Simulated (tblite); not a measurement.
Compound: C11H13NSi.
Numbering: `[SiH3:1]/[CH:2]=[CH:3]/[CH:4]=[CH:5]/[CH:6]=[CH:7]/[c:8]1[cH:9][cH:10][n:11][cH:12][cH:13]1` (hydrogens: H14, H15, H16 on Si1; H17 on C2; H18 on C3; H19 on C4; H20 on C5; H21 on C6; H22 on C7; H23 on C9; H24 on C10; H25 on C12; H26 on C13)

Computed with GFN2-xTB (tblite), gas phase: L-BFGS steps from a force-field or distance-geometry start until the largest atomic force falls under 0.01 eV/Å.

The end geometry, which sets the zero of energy:
```
atom  x, y, z in Å
Si1     6.1571   -0.4389    0.0168
C2      4.3536   -0.8120   -0.3371
C3      3.3129   -0.1433    0.1815
C4      1.9390   -0.4395   -0.0970
C5      0.9043    0.2444    0.4345
C6     -0.4676   -0.0416    0.1610
C7     -1.4857    0.6516    0.7065
C8     -2.8979    0.4318    0.4863
C9     -3.8321    1.2264    1.1628
C10    -5.1818    1.0184    0.9498
N11    -5.6590    0.0965    0.1290
C12    -4.7841   -0.6598   -0.5149
C13    -3.4135   -0.5398   -0.3793
H14     6.8489   -0.1670   -1.2464
H15     6.2488    0.7260    0.8976
H16     6.7651   -1.6073    0.6604
H17     4.1332   -1.6324   -1.0118
H18     3.4936    0.6813    0.8602
H19     1.7448   -1.2614   -0.7755
H20     1.1064    1.0647    1.1123
H21    -0.6616   -0.8608   -0.5182
H22    -1.2501    1.4618    1.3870
H23    -3.4985    1.9944    1.8451
H24    -5.9247    1.6196    1.4586
H25    -5.2125   -1.4013   -1.1774
H26    -2.7597   -1.1891   -0.9393
```

Question: These geometries come from the run, each turned onto the end geometry. Order them by energy, lowest first.
A.
```
atom  x, y, z in Å
Si1     6.1500   -0.5172    0.0090
C2      4.3234   -0.9098   -0.1325
C3      3.3098   -0.0845    0.1638
C4      1.9252   -0.4376    0.0433
C5      0.9059    0.3897    0.3406
C6     -0.4727    0.0303    0.2062
C7     -1.4894    0.8528    0.5127
C8     -2.8995    0.5135    0.4003
C9     -3.8090    0.9662    1.3593
C10    -5.1447    0.6420    1.2194
N11    -5.6238   -0.0682    0.2102
C12    -4.7687   -0.4957   -0.7049
C13    -3.4097   -0.2434   -0.6573
H14     6.7457   -0.6672   -1.3202
H15     6.3030    0.8449    0.4991
H16     6.7450   -1.4773    0.9409
H17     4.0905   -1.9120   -0.4829
H18     3.5228    0.9172    0.5217
H19     1.7137   -1.4382   -0.3095
H20     1.1261    1.3871    0.6974
H21    -0.6853   -0.9728   -0.1403
H22    -1.2747    1.8402    0.9027
H23    -3.4693    1.5507    2.2006
H24    -5.8739    0.9751    1.9449
H25    -5.1935   -1.0648   -1.5231
H26    -2.7681   -0.5984   -1.4490
```
B.
```
atom  x, y, z in Å
Si1     6.1451   -0.5267    0.0514
C2      4.3281   -0.8713   -0.2609
C3      3.3168   -0.0759    0.1176
C4      1.9340   -0.3661   -0.1201
C5      0.9117    0.3676    0.3666
C6     -0.4618    0.0521    0.1348
C7     -1.4883    0.7448    0.6648
C8     -2.8958    0.4675    0.4689
C9     -3.8475    1.1077    1.2723
C10    -5.1883    0.8228    1.0948
N11    -5.6429   -0.0206    0.1817
C12    -4.7519   -0.6158   -0.5957
C13    -3.3870   -0.4208   -0.4946
H14     6.8636   -0.6399   -1.2215
H15     6.3105    0.8188    0.6015
H16     6.6618   -1.5178    1.0008
H17     4.0771   -1.7909   -0.7805
H18     3.5370    0.8427    0.6487
H19     1.7157   -1.2436   -0.7184
H20     1.1196    1.2375    0.9775
H21    -0.6551   -0.8062   -0.4956
H22    -1.2697    1.5796    1.3217
H23    -3.5329    1.8150    2.0255
H24    -5.9426    1.2926    1.7129
H25    -5.1599   -1.2879   -1.3400
H26    -2.7185   -0.9425   -1.1617
```
C.
```
atom  x, y, z in Å
Si1     6.1480   -0.5220    0.0542
C2      4.3363   -0.8223   -0.3240
C3      3.3174   -0.0808    0.1358
C4      1.9385   -0.3573   -0.1369
C5      0.9090    0.3488    0.3751
C6     -0.4624    0.0423    0.1212
C7     -1.4877    0.7091    0.6852
C8     -2.8961    0.4463    0.4858
C9     -3.8454    1.1421    1.2449
C10    -5.1898    0.8877    1.0476
N11    -5.6476    0.0110    0.1684
C12    -4.7579   -0.6506   -0.5544
C13    -3.3912   -0.4768   -0.4426
H14     6.9119   -0.6149   -1.1922
H15     6.3095    0.8046    0.6488
H16     6.6154   -1.5468    0.9931
H17     4.0884   -1.6766   -0.9451
H18     3.5204    0.7792    0.7623
H19     1.7338   -1.2027   -0.7830
H20     1.1112    1.1908    1.0254
H21    -0.6510   -0.7828   -0.5520
H22    -1.2625    1.5174    1.3707
H23    -3.5278    1.8696    1.9776
H24    -5.9459    1.4101    1.6197
H25    -5.1715   -1.3589   -1.2610
H26    -2.7240   -1.0437   -1.0720
```
D.
```
atom  x, y, z in Å
Si1     6.1320   -0.5217    0.0298
C2      4.3140   -0.9468   -0.1454
C3      3.3037   -0.1146    0.1492
C4      1.9164   -0.4243   -0.0348
C5      0.9071    0.3958    0.3232
C6     -0.4709    0.0798    0.1229
C7     -1.4840    0.8251    0.5996
C8     -2.8879    0.5144    0.4365
C9     -3.8301    1.0373    1.3284
C10    -5.1647    0.7161    1.1642
N11    -5.6166   -0.0672    0.1983
C12    -4.7313   -0.5612   -0.6527
C13    -3.3742   -0.3048   -0.5879
H14     6.7636   -0.6427   -1.2864
H15     6.2620    0.8489    0.5235
H16     6.7710   -1.4533    0.9611
H17     4.0614   -1.9293   -0.5321
H18     3.5193    0.8687    0.5510
H19     1.6844   -1.3795   -0.4911
H20     1.1292    1.3436    0.7981
H21    -0.6836   -0.8296   -0.4230
H22    -1.2610    1.6993    1.1983
H23    -3.5151    1.6693    2.1459
H24    -5.9174    1.1069    1.8371
H25    -5.1409   -1.1925   -1.4308
H26    -2.7073   -0.7151   -1.3304
```
E.
```
atom  x, y, z in Å
Si1     6.1151   -0.5370    0.0018
C2      4.3122   -0.9073   -0.1380
C3      3.3243   -0.0750    0.1737
C4      1.9224   -0.4361    0.0323
C5      0.9146    0.3892    0.3459
C6     -0.4814    0.0183    0.2056
C7     -1.4812    0.8560    0.5131
C8     -2.8975    0.5051    0.4035
C9     -3.7959    0.9641    1.3624
C10    -5.1480    0.6510    1.2299
N11    -5.6486   -0.0767    0.2040
C12    -4.7674   -0.5053   -0.7204
C13    -3.4084   -0.2397   -0.6629
H14     6.7482   -0.6680   -1.3328
H15     6.3015    0.8588    0.5041
H16     6.7485   -1.4860    0.9513
H17     4.1182   -1.9134   -0.4800
H18     3.5247    0.9313    0.5267
H19     1.7098   -1.4467   -0.3087
H20     1.1350    1.3983    0.7008
H21    -0.6891   -0.9820   -0.1411
H22    -1.2755    1.8530    0.8994
H23    -3.4627    1.5650    2.2214
H24    -5.8798    0.9815    1.9560
H25    -5.1916   -1.0714   -1.5351
H26    -2.7686   -0.6045   -1.4604
```

Answer: C (0.004 eV), B (0.008 eV), D (0.020 eV), A (0.055 eV), E (0.177 eV).

In the order of the answer:

```json
{"step": "97", "E above end (eV)": "0.004", "largest force (eV/Å)": "0.02", "rms force component (eV/Å)": "0.005", "rms distance from end (Å)": "0.170", "rms bond change (Å)": "0.000", "bond most changed (Å)": "Si1–H14 -0.001"}
{"step": "70", "E above end (eV)": "0.008", "largest force (eV/Å)": "0.05", "rms force component (eV/Å)": "0.015", "rms distance from end (Å)": "0.223", "rms bond change (Å)": "0.001", "bond most changed (Å)": "C7–C8 +0.002"}
{"step": "47", "E above end (eV)": "0.020", "largest force (eV/Å)": "0.04", "rms force component (eV/Å)": "0.013", "rms distance from end (Å)": "0.338", "rms bond change (Å)": "0.001", "bond most changed (Å)": "C6=C7 -0.002"}
{"step": "4", "E above end (eV)": "0.055", "largest force (eV/Å)": "0.16", "rms force component (eV/Å)": "0.044", "rms distance from end (Å)": "0.427", "rms bond change (Å)": "0.003", "bond most changed (Å)": "C7–C8 +0.009"}
{"step": "0", "E above end (eV)": "0.177", "largest force (eV/Å)": "1.45", "rms force component (eV/Å)": "0.391", "rms distance from end (Å)": "0.430", "rms bond change (Å)": "0.016", "bond most changed (Å)": "Si1–H15 +0.032"}
```

What follows is the cost of the whole relaxation. Time: 1.7 s. Hardware: one thread, Arm Neoverse V2 (aarch64), no GPU, on a shared host.
